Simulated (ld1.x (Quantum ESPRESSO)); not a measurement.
## Plane-wave convergence, ultrasoft potential for H (Z = 1)

| Quantity | Value |
| --- | --- |
| Element | hydrogen (H) |
| Generator | ld1.x (Quantum ESPRESSO) 7.5 |
| Type | ultrasoft |
| Functional | PW91 |
| Relativity | non-relativistic |
| Frozen core | none |
| Valence charge | 1 |
| Reference configuration | 1s1 |
| Partial waves | 1s (bound): rcut 1.00, rcutus 1.35 bohr; 1s channel at 0.2 Ry: rcut 1.00, rcutus 1.35 bohr; 2p channel at 0.4 Ry: rcut 0.75, rcutus 1.05 bohr; 2p channel at 2.8 Ry: rcut 0.75, rcutus 1.05 bohr |
| Local potential | all-electron potential smoothed inside 1.05 bohr (lloc = -1) |
| Core correction | none |
| Augmentation charge | PSQ, inside the norm-conserving radii |

The pseudo-atom Hamiltonian at the reference potential is diagonalised in spherical Bessel functions j_l(qr) that vanish at 20 bohr, with q² up to the cutoff. All-electron valence levels (Ry): 1s -0.4811.

**Question.** How do the lowest levels (Ry) of each channel move with the cutoff, and are there ghosts?

**Answer.**

| cutoff (Ry) | s #1 | p #1 | p #2 | d #1 | f #1 | Σ f·Δε (mRy) |
| --- | --- | --- | --- | --- | --- | --- |
| 8 | -0.4543 | 0.0325 | 0.0972 | 0.0809 | 0.1216 | 26.7 |
| 10 | -0.4655 | 0.0325 | 0.0971 | 0.0809 | 0.1216 | 15.6 |
| 15 | -0.4766 | 0.0325 | 0.0971 | 0.0809 | 0.1216 | 4.5 |
| 18 | -0.4796 | 0.0325 | 0.0971 | 0.0809 | 0.1216 | 1.4 |
| 25 | -0.4808 | 0.0325 | 0.0971 | 0.0809 | 0.1216 | 0.2 |
| 30 | -0.4810 | 0.0325 | 0.0971 | 0.0809 | 0.1216 | 0.0 |
| 400 | -0.4811 | 0.0325 | 0.0971 | 0.0809 | 0.1216 | 0.0 |

Result: no extra level below or beside the all-electron valence levels (s, p, d, f tested); 10 mRy is reached at 12 Ry and 1 mRy at 21 Ry.

Run time: the run behind this needed 1.4 s of wall time on one thread (processor not recorded).
